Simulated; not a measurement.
## Redistribution: CH6O3Si + CH8O4Si2 → CH6O4Si + CH8O3Si2

Species: CH6O3Si `CO[SiH](O)O`, singlet; CH8O4Si2 `CO[SiH](O)[SiH](O)O`, singlet; CH6O4Si `CO[Si](O)(O)O`, singlet; CH8O3Si2 `CO[SiH](O)[SiH2]O`, singlet. The partners trade H for OH; both sit on Si, so the bond types are kept.

Shapes, held fixed at every level: PBE0-D4/def2-TZVP. Flexible molecules stand in one conformer, not always the lowest. Programs: an electronic-structure code. Electronic energies: no zero-point or thermal term.

Task: Estimate ΔE of this reaction.

Result: The highest level, CCSD(T)/CBS estimate, gives ΔE = -3.0 kJ/mol; the levels span -4.6 to -0.8. That is about zero within the method's error. The column of differences is taken from that level and isn't an error. No measured value is set beside it here. The CBS estimate extrapolates MP2 from def2-TZVPP and def2-QZVPP and adds CCSD(T) − MP2 in the triple-zeta set, cores frozen.

```json
{"level": "PBE-D4/def2-TZVPP", "kind": "GGA", "ΔE (kJ/mol)": "-0.8", "less CCSD(T)/CBS estimate": "+2.2"}
{"level": "r2SCAN-D4/def2-TZVPP", "kind": "meta-GGA", "ΔE (kJ/mol)": "-4.6", "less CCSD(T)/CBS estimate": "-1.6"}
{"level": "PBE0-D4/def2-TZVPP", "kind": "global hybrid", "ΔE (kJ/mol)": "-4.0", "less CCSD(T)/CBS estimate": "-1.0"}
{"level": "wB97M-V/def2-TZVPP", "kind": "range-separated hybrid", "ΔE (kJ/mol)": "-2.9", "less CCSD(T)/CBS estimate": "+0.1"}
{"level": "B2PLYP/def2-TZVPP", "kind": "double hybrid", "ΔE (kJ/mol)": "-1.0", "less CCSD(T)/CBS estimate": "+2.0"}
{"level": "MP2/def2-TZVPP", "kind": "perturbation theory", "ΔE (kJ/mol)": "-1.8", "less CCSD(T)/CBS estimate": "+1.2"}
{"level": "CCSD(T)/CBS estimate", "kind": "coupled cluster or CI", "ΔE (kJ/mol)": "-3.0", "less CCSD(T)/CBS estimate": "0.0"}
```

Timing: 26 of the runs behind this (inputs of 11 to 15 atoms) took 2.7 s to 6 min of wall time each (median 9.3 s), on 2 to 4 threads of AMD EPYC 7R13 or Arm Neoverse V2 (where recorded), plus one NVIDIA H100 GPU for 12 of the runs. Some hosts and some GPUs were shared with other jobs. The program was a development build.
